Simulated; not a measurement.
Values are calculated unless marked as measured or tabulated.
Species: Pb4+. Configuration: [Xe] 4f14 5d10. Code: a radial shooting solver on a logarithmic mesh with Libxc functionals. Model: Dirac Kohn-Sham, PBEsol, spin-unpolarised, spherical densities, finite nucleus; Fermi nuclear charge, rms radius 5.5012 fm.

Unscreened Slater integrals over Kohn-Sham orbitals (cm^-1). Large and small components are both included. Empty in this configuration: 6s1/2.

\begin{tabular}{lr}
integral & value \\ \hline
F0(5d5/2,5d5/2) & 155110 \\
F2(5d5/2,5d5/2) & 81587 \\
F4(5d5/2,5d5/2) & 54621 \\
F0(5d5/2,5d3/2) & 157480 \\
F2(5d5/2,5d3/2) & 82746 \\
G2(5d5/2,5d3/2) & 82610 \\
G4(5d5/2,5d3/2) & 55329 \\
F0(5d5/2,5p3/2) & 171950 \\
F2(5d5/2,5p3/2) & 87729 \\
G1(5d5/2,5p3/2) & 107950 \\
G3(5d5/2,5p3/2) & 67245 \\
F0(5d5/2,5p1/2) & 177260 \\
G3(5d5/2,5p1/2) & 61692 \\
F0(5d5/2,6s1/2) & 113720 \\
G2(5d5/2,6s1/2) & 25944 \\
F0(5d3/2,5d3/2) & 159980 \\
F2(5d3/2,5d3/2) & 84117 \\
F0(5d3/2,5p3/2) & 175360 \\
F2(5d3/2,5p3/2) & 90476 \\
G1(5d3/2,5p3/2) & 112900 \\
G3(5d3/2,5p3/2) & 70349 \\
F0(5d3/2,5p1/2) & 181110 \\
G1(5d3/2,5p1/2) & 105290 \\
F0(5d3/2,6s1/2) & 114450 \\
G2(5d3/2,6s1/2) & 23883 \\
F0(5p3/2,5p3/2) & 196980 \\
F2(5p3/2,5p3/2) & 106240 \\
F0(5p3/2,5p1/2) & 205790 \\
G2(5p3/2,5p1/2) & 107420 \\
F0(5p3/2,6s1/2) & 118700 \\
G1(5p3/2,6s1/2) & 11132 \\
F0(5p1/2,5p1/2) & 216430 \\
F0(5p1/2,6s1/2) & 120220 \\
G1(5p1/2,6s1/2) & 8747.0 \\
F0(6s1/2,6s1/2) & 97788 \\
\end{tabular}

Timing: the calculation behind this needed 0.22 s on one thread (processor not recorded).
